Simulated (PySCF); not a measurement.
## A survey of ¹⁷O NMR shifts

How the numbers were obtained: NMR shieldings at PBE0/pcSseg-1/GIAO, geometry from GFN2-xTB, in PySCF 2.14.0 with density-fitted response routines (one computed conformer, gas phase, relativity neglected, equivalent nuclei averaged).

Shieldings were converted by a linear fit to measured shifts: ¹⁷O: δ = 266.70 − 0.911σ (rms 10.7 ppm, 155 shifts, 12.2 ppm with the 3 outliers that the fit left out vs liquid water, solution or neat liquid). A few per cent of atoms miss by over 2 rms, more outside the fitted compound classes.

Question: Give the ¹⁷O shifts of `CC(=O)/C=C(/Cl)OCF`, `CC1(C)C[C@]1(F)C(=O)Cl`, `O=C1COC[C@@]1(F)CCl`, `C[C@H]1[C@@H](C(=O)Cl)C[C@@H]1F`, `C[C@@]1(C(=O)Cl)C[C@@]1(C)F`, `CC(C)/C=C(/Cl)C(=O)F`.

Answer: 
| compound | environment | δ (ppm) |
| --- | --- | --- |
| [CH3:1][C:2](=[O:3])/[CH:4]=[C:5](/[Cl:6])[O:7][CH2:8][F:9] | O3: ketone oxygen | 572.0 |
| [CH3:1][C:2](=[O:3])/[CH:4]=[C:5](/[Cl:6])[O:7][CH2:8][F:9] | O7: ether oxygen | 124.0 |
| CC1(C)C[C@]1(F)C(=O)Cl | carbonyl oxygen | 474.7 |
| [O:1]=[C:2]1[CH2:3][O:4][CH2:5][C@@:6]1([F:7])[CH2:8][Cl:9] | O1: ketone oxygen | 554.4 |
| [O:1]=[C:2]1[CH2:3][O:4][CH2:5][C@@:6]1([F:7])[CH2:8][Cl:9] | O4: ether oxygen | -29.6 |
| C[C@H]1[C@@H](C(=O)Cl)C[C@@H]1F | carbonyl oxygen | 498.5 |
| C[C@@]1(C(=O)Cl)C[C@@]1(C)F | carbonyl oxygen | 478.1 |
| CC(C)/C=C(/Cl)C(=O)F | carbonyl oxygen | 355.9 |

Run times: 6 timed runs behind this (PBE0/pcSseg-1 NMR shielding; inputs of 15 to 17 atoms) took 28 s to 1.8 min of wall time each (median 43 s), on one thread of various AMD EPYC and Arm Neoverse processors (where recorded). Some hosts were shared, so the times are rough.
